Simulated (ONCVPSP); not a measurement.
**PBEsol ONCV dataset for Po (Z = 84), scalar-relativistic all-electron reference.**

* Element: polonium
* Generator: ONCVPSP 4.0.1
* Type: optimised norm-conserving Vanderbilt (ONCV)
* Functional: PBEsol
* Relativity: scalar-relativistic
* Frozen core: [Xe] 4f14 5d10
* Valence charge: 6
* Reference configuration: 6s2 6p2.5 (charge +1.5)
* Partial waves: 6s: rc 1.50 bohr, ncon 4, nbas 8, qcut 3.8 1/bohr, 2 projectors, debl 3.3 Ha; 6p: rc 1.50 bohr, ncon 3, nbas 6, qcut 6.2 1/bohr, local; d scattering state at 0.03 Ha: rc 1.65 bohr, ncon 4, nbas 8, qcut 6.7 1/bohr, 1 projector
* Local potential: the p channel
* Core correction: none

All-electron outer shells of the reference configuration (PBEsol, scalar-relativistic, ld1.x):

```csv
shell,level (eV),outermost node (bohr),outermost maximum (bohr)
5p,-119.50,0.47,0.83
5d,-46.49,0.50,0.99
6s,-29.47,0.96,1.77
6p,-17.03,1.10,2.21
```

(1) Does the generator finish with these settings?

Results:

(1) No. ONCVPSP 4.0.1 stopped with "optimize: ERROR ps0norm > uunorm, code will stop": the continuity conditions at rc already need more norm inside rc than the all-electron wave has, so norm conservation cannot be met. It happened in the s channel.

Time and hardware: the ONCVPSP run behind this lasted 0.25 s of wall time on one thread (processor not recorded).
